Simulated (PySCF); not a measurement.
Species: Au(CO)Cl, CAuClO (singlet state).
SMILES: `[O+]#[C-]->[Au][Cl]`

Method used: PySCF, PBE0-D3(BJ)/def2-SVP geometry optimisation, gas phase, def2 core potentials past Kr.

Masses are those of the commonest isotopes; rigid-rotor values at the optimised geometry. 

Q: What are the moment of inertia and the rotational constant?

A: I = 367.428 u·Å², B = 505379 MHz·u·Å²/I = 1375 MHz (0.0459 cm⁻¹, or 0.066 K as hB/k).

Q: List the first levels of a rigid rotor in a Σ state.

A: E(J) = BJ(J+1): J = 1: 0.092, J = 2: 0.275, J = 3: 0.551, J = 4: 0.918, J = 5: 1.376, J = 6: 1.927 cm⁻¹.

Q: Where do the first rotational lines fall?

A: The dipole is 4.02 D; J+1 ← J lies at 2B(J+1): 1 ← 0 at 2.75 GHz, 2 ← 1 at 5.50 GHz, 3 ← 2 at 8.25 GHz, 4 ← 3 at 11.00 GHz, 5 ← 4 at 13.75 GHz, 6 ← 5 at 16.51 GHz.

Q: Estimate the classical rotational partition function at 10 K, 25 K and 50 K.

A: Point group C∞v, symmetry number σ = 1; q = kT/(σhB), k/h = 20836.6 MHz/K: 151 at 10 K, 379 at 25 K, 757 at 50 K.

PBE0-D3(BJ)/def2-SVP frequencies: not computed here. No vibrational averaging or centrifugal distortion is included, and the geometry carries the error of its method.

Timing: the PBE0-D3(BJ)/def2-SVP geometry optimisation behind this (4 atoms in its input) took 14 s (wall time) on one thread of Intel Xeon Platinum 8488C, with a peak memory of 0.32 GiB. The host was shared, so the time is rough.
